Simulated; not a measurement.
Lr I, 103 electrons, occupied as [Rn] 5f14 7s2 7p1 (the NIST ground configuration). All-electron calculation, Dirac Kohn-Sham, PBE, spin-unpolarised, spherical densities, point nucleus; open shells fill j = l - 1/2 first. Program: a radial shooting solver on a logarithmic mesh with Libxc functionals.

Spin-orbit splittings of the eigenvalues, e(l+1/2) - e(l-1/2), with zeta = 2 splitting/(2l+1) and mean radii in bohr:

shell  occ.  splitting (eV)  zeta (eV)  <r> j=l-1/2  <r> j=l+1/2
2p        6            6846       4564      0.03730      0.04918
3p        6            1624       1083       0.1149       0.1361
3d       10           303.4      121.4       0.1165       0.1225
4p        6           446.7      297.8       0.2619       0.3018
4d       10           77.58      31.03       0.2947       0.3059
4f       14           21.93      6.265       0.2873       0.2926
5p        6           118.6      79.07       0.5499       0.6331
5d       10           17.30      6.919       0.6869       0.7148
5f       14           2.651     0.7574       0.9762        1.012
6p        6           18.50      12.34        1.301        1.586
7p        1           1.018     0.6784        4.492        5.672

The run behind this took 0.33 s on one thread (processor not recorded).
